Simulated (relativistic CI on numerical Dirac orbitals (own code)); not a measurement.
# Line list: Forbidden lines, Es LXXIII

Calculated at this level of theory: Dirac-Coulomb-Breit CI, separate exchange-only KLI orbitals for each configuration, model QED, unscaled Slater integrals (own radial code, finite nucleus).

Configuration list (outside the closed core [Ne]): 3s²3p⁶3d⁹, 3s²3p⁵3d¹⁰, 3s3p⁶3d¹⁰, 3s²3p⁶3d⁸4s, 3s²3p⁶3d⁸4p, 3s²3p⁴3d¹⁰4s, 3s²3p⁶3d⁸4d, 3s²3p⁵3d⁹4s, 3s²3p⁶3d⁸4f, 3s²3p⁴3d¹⁰4p, 3s²3p⁴3d¹⁰4d, 3s²3p⁶3d⁷4s², 3s²3p⁵3d⁹4p, 3s3p⁵3d¹⁰4s, 3s²3p⁶3d⁷4s4p, 3s²3p⁵3d⁹4d, 3s3p⁵3d¹⁰4p, 3s²3p⁶3d⁸5s, 3s²3p⁶3d⁷4s4d, 3s²3p⁵3d⁹4f, 3s²3p⁶3d⁷4p², 3s3p⁶3d⁹4s, 3s²3p⁵3d⁸4s², 3s3p⁵3d¹⁰4d, 3s²3p⁶3d⁸5p, 3s²3p⁶3d⁷4p4d, 3s²3p⁶3d⁸5d, 3p⁶3d¹⁰4s, 3s²3p⁵3d⁸4s4p, 3s3p⁶3d⁹4p, 3s²3p⁶3d⁸5f, 3s²3p⁶3d⁸5g, 3s²3p⁶3d⁷4d², 3p⁶3d¹⁰4p, 3s²3p⁵3d⁸4s4d, 3s²3p⁵3d⁸4p². Levels of other configurations are missing.

```csv
λ vac (Å),Lower,Upper,Type,A (s⁻¹),E lower (eV),E upper (eV)
2.3238,3s²3p⁶3d⁹ ²D5/2 [1],3s²3p⁵3d⁹4f ²F7/2 [380],E2,5.24e+11,0.00,5335.32
2.3255,3s²3p⁶3d⁹ ²D5/2 [1],3s²3p⁵3d⁹4f ²G9/2 [379],E2,9.74e+11,0.00,5331.52
2.3299,3s²3p⁶3d⁹ ²D5/2 [1],3s²3p⁵3d⁹4f ²F7/2 [375],E2,3.49e+12,0.00,5321.35
2.3310,3s²3p⁶3d⁹ ²D5/2 [1],3s²3p⁵3d⁹4f ²G9/2 [372],E2,2.58e+12,0.00,5318.94
2.3361,3s²3p⁶3d⁹ ²D5/2 [1],3s²3p⁵3d⁹4f ²P3/2 [362],E2,3.34e+12,0.00,5307.41
2.3389,3s²3p⁶3d⁹ ²D5/2 [1],3s²3p⁵3d⁹4f ²P1/2 [356],E2,4.08e+12,0.00,5301.04
2.3418,3s²3p⁶3d⁹ ²D5/2 [1],3s²3p⁵3d⁹4f ²D3/2 [352],E2,4.09e+11,0.00,5294.39
2.3438,3s²3p⁶3d⁹ ²D5/2 [1],3s²3p⁵3d⁹4f ²G9/2 [350],E2,1.41e+12,0.00,5289.95
2.3457,3s²3p⁶3d⁹ ²D5/2 [1],3s²3p⁵3d⁹4f ²D3/2 [348],E2,1.56e+12,0.00,5285.50
2.3478,3s²3p⁶3d⁹ ²D5/2 [1],3s²3p⁵3d⁹4f ²G9/2 [347],E2,2.98e+11,0.00,5280.86
2.3485,3s²3p⁶3d⁹ ²D5/2 [1],3s²3p⁵3d⁹4f ²F7/2 [345],E2,1.09e+12,0.00,5279.31
2.3485,3s²3p⁶3d⁹ ²D5/2 [1],3s²3p⁵3d⁹4f ²D5/2 [344],E2,9.42e+11,0.00,5279.28
2.6352,3s²3p⁶3d⁹ ²D5/2 [1],3s²3p⁵3d⁹4p ²F7/2 [195],E2,2.24e+11,0.00,4704.85
2.6408,3s²3p⁶3d⁹ ²D5/2 [1],3s²3p⁵3d⁹4p ⁴F9/2 [190],E2,2.04e+11,0.00,4694.99
2.9304,3s²3p⁶3d⁹ ²D5/2 [1],3s²3p⁵3d⁹4p ²F7/2 [93],E2,2.25e+11,0.00,4230.96
2.9353,3s²3p⁶3d⁹ ²D3/2 [2],3s²3p⁵3d⁹4p ²G7/2 [164],E2,2.86e+11,267.98,4491.87
2.9365,3s²3p⁶3d⁹ ²D3/2 [2],3s²3p⁶3d⁸4d ²F5/2 [163],E2,2.16e+11,267.98,4490.19
2.9444,3s²3p⁶3d⁹ ²D5/2 [1],3s²3p⁶3d⁸4d ²D5/2 [88],E2,2.56e+11,0.00,4210.89
2.9474,3s²3p⁶3d⁹ ²D5/2 [1],3s²3p⁶3d⁸4d ⁴F9/2 [86],E2,2.22e+11,0.00,4206.61
2.9582,3s²3p⁶3d⁹ ²D5/2 [1],3s²3p⁵3d⁹4p ²G9/2 [80],E2,2.59e+11,0.00,4191.22
```

Terms are leading LS components. Brackets give the number of a level in order of energy, since labels repeat. The list gives strong lines, with weight on those to low levels, among the lowest 400 of 5278 levels, so that lines to higher ones, which can be the strongest, are missing. Levels whose partners in the same complex of configurations lie outside the list can be far off, and so can their lines. Rates are taken at the computed energies, electric ones in the length gauge.

At this charge energies of transitions that change n are usually good to better than 1 %, and those within a shell (Δn = 0) to a few per cent.

LS names give the leading component of a level, which can be under half, so a name can repeat, a term be missing and a line seem to break the LS rules.

The run behind this took 6.3 s (wall time) on one thread (processor not recorded).
